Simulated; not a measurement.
These are the eigenvalues of the occupied orbitals of an atom or ion with whole-number occupations (hartree). All-electron calculation, Dirac Kohn-Sham, BLYP, spin-unpolarised, spherical densities, finite nucleus; Fermi nuclear charge, rms radius of each element as measured or else 0.836 A^(1/3) + 0.57 fm. Program: a radial shooting solver on a logarithmic mesh with Libxc functionals.

orbital  eigenvalue
1s1/2     -3516.834
2s1/2     -637.5680
2p1/2     -613.5152
2p3/2     -517.9525
3s1/2     -156.0312
3p1/2     -145.0551
3p3/2     -123.5138
3d3/2     -105.5114
3d5/2     -100.9807
4s1/2     -37.23974
4p1/2     -32.40942
4p3/2     -27.02870
4d3/2     -19.16661
4d5/2     -18.16319
4f5/2      -7.91682
4f7/2      -7.67810
5s1/2      -7.48668
5p1/2      -5.75753
5p3/2      -4.65898
5d3/2      -2.19551
5d5/2      -2.05092
6s1/2      -1.33793
6p1/2      -0.92789
6p3/2      -0.79188

Which element is it, and in what charge state? The configuration may be excited. Open shells, if any, fill j = l - 1/2 first.

Answer. Z = 85, astatine, charge +2: At2+ in [Hg] 6p3. The list shows which subshells hold electrons but not how many an open one holds; the 1s level, -3516.8 hartree, gives Z - s = 83.9 by -(Z - s)^2/2, which with screening and relativity narrows Z to a few neighbours, and the depths of the outer levels then fix element, charge and occupations together.

Timing: the run behind this took 0.23 s of wall time on one thread (processor not recorded).
